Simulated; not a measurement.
U28+, configuration [Kr] 4d10 4f14 5s2 5p2. Method: non-relativistic Kohn-Sham, PBE, spin-polarised, spherical densities, point nucleus; open shells are filled with parallel spins first (spin-orbit coupling, left out, can overturn this in heavy ions); relativity is left out, which matters for an element this heavy; computed with a radial shooting solver on a logarithmic mesh with Libxc functionals.

Unscreened Slater integrals over Kohn-Sham orbitals (cm^-1). They are taken over the spin-up orbitals.

integral,value
"F0(5p,5p)",280750
"F2(5p,5p)",151740
"F0(5p,5s)",283600
"G1(5p,5s)",196780
"F0(5p,4f)",345150
"F2(5p,4f)",109920
"G2(5p,4f)",31710
"G4(5p,4f)",30317
"F0(5p,4d)",342420
"F2(5p,4d)",114180
"G1(5p,4d)",31910
"G3(5p,4d)",32526
"F0(5s,5s)",286590
"F0(5s,4f)",350410
"G3(5s,4f)",32210
"F0(5s,4d)",347590
"G2(5s,4d)",33975
"F0(4f,4f)",587140
"F2(4f,4f)",306580
"F4(4f,4f)",198890
"F6(4f,4f)",145120
"F0(4f,4d)",565330
"F2(4f,4d)",281740
"F4(4f,4d)",182580
"G1(4f,4d)",300450
"G3(4f,4d)",202640
"G5(4f,4d)",147450
"F0(4d,4d)",553790
"F2(4d,4d)",283930
"F4(4d,4d)",192240

Derived for the open shells (J is the average intra-shell exchange parameter used in DFT+U). 5p: J = F2/5 = 30350 cm^-1.

Time and hardware: the run behind this needed 0.21 s on one thread (processor not recorded).
